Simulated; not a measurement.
Np III, 91 electrons, occupied as [Rn] 5f5 (the NIST ground configuration). All-electron calculation, scalar-relativistic Kohn-Sham, PBE, spin-polarised, spherical densities, finite nucleus; open shells are filled with parallel spins first (spin-orbit coupling, left out, can overturn this in heavy ions); Fermi nuclear charge, rms radius 5.7436 fm. Program: a radial shooting solver on a logarithmic mesh with Libxc functionals.

Radial electron density D(r) = 4 pi r^2 rho(r):

| r (bohr) | D(r) (e/bohr) | spin D(r) |
|---|---|---|
| 0.001129 | 27.25 | -0.0000584 |
| 0.001304 | 32.60 | -0.0000693 |
| 0.001518 | 39.16 | -0.0000826 |
| 0.001754 | 46.29 | -0.0000966 |
| 0.002041 | 54.82 | -0.000113 |
| 0.002358 | 63.80 | -0.000130 |
| 0.002745 | 74.12 | -0.000148 |
| 0.00317 | 84.49 | -0.000166 |
| 0.003661 | 95.13 | -0.000183 |
| 0.004262 | 106.2 | -0.000199 |
| 0.004922 | 115.9 | -0.000212 |
| 0.00573 | 124.6 | -0.000223 |
| 0.006617 | 130.7 | -0.000232 |
| 0.007642 | 134.2 | -0.000241 |
| 0.008897 | 134.6 | -0.000256 |
| 0.01027 | 132.1 | -0.000285 |
| 0.01196 | 127.2 | -0.000345 |
| 0.01381 | 122.1 | -0.000450 |
| 0.01595 | 118.6 | -0.000621 |
| 0.01857 | 119.2 | -0.000898 |
| 0.02145 | 125.6 | -0.00127 |
| 0.02497 | 138.7 | -0.00178 |
| 0.02884 | 155.2 | -0.00238 |
| 0.03357 | 172.1 | -0.00311 |
| 0.03877 | 182.0 | -0.00381 |
| 0.04478 | 182.0 | -0.00430 |
| 0.05213 | 171.2 | -0.00390 |
| 0.0602 | 156.3 | -0.000946 |
| 0.07008 | 145.8 | 0.00889 |
| 0.08094 | 147.9 | 0.0315 |
| 0.09347 | 160.8 | 0.0775 |
| 0.1088 | 174.8 | 0.165 |
| 0.1257 | 174.2 | 0.295 |
| 0.1463 | 153.9 | 0.479 |
| 0.169 | 126.7 | 0.675 |
| 0.1967 | 109.4 | 0.850 |
| 0.2272 | 112.5 | 0.916 |
| 0.2623 | 124.5 | 0.830 |
| 0.3054 | 126.1 | 0.567 |
| 0.3527 | 107.9 | 0.240 |
| 0.4106 | 77.63 | -0.00225 |
| 0.4742 | 54.53 | 0.0670 |
| 0.5477 | 43.84 | 0.559 |
| 0.6376 | 40.72 | 1.50 |
| 0.7363 | 37.30 | 2.57 |
| 0.8572 | 30.20 | 3.51 |
| 0.99 | 22.60 | 3.96 |
| 1.143 | 16.85 | 3.91 |
| 1.331 | 13.08 | 3.40 |
| 1.537 | 10.47 | 2.68 |
| 1.789 | 7.726 | 1.87 |
| 2.067 | 5.134 | 1.21 |
| 2.406 | 2.848 | 0.686 |
| 2.779 | 1.389 | 0.367 |
| 3.209 | 0.5800 | 0.181 |
| 3.736 | 0.1956 | 0.0792 |
| 4.314 | 0.06007 | 0.0322 |
| 5.022 | 0.01487 | 0.0104 |
| 5.8 | 0.003425 | 0.00287 |

D(r) has 4 maxima, at r = 0.00841, 0.0417, 0.117, 0.286 bohr, and minima at 0.0170, 0.0735, 0.205 bohr, inside which lie 1.84, 10.82, 30.05 electrons.

Cost: the run behind this took 0.22 s of wall time on one thread (processor not recorded).
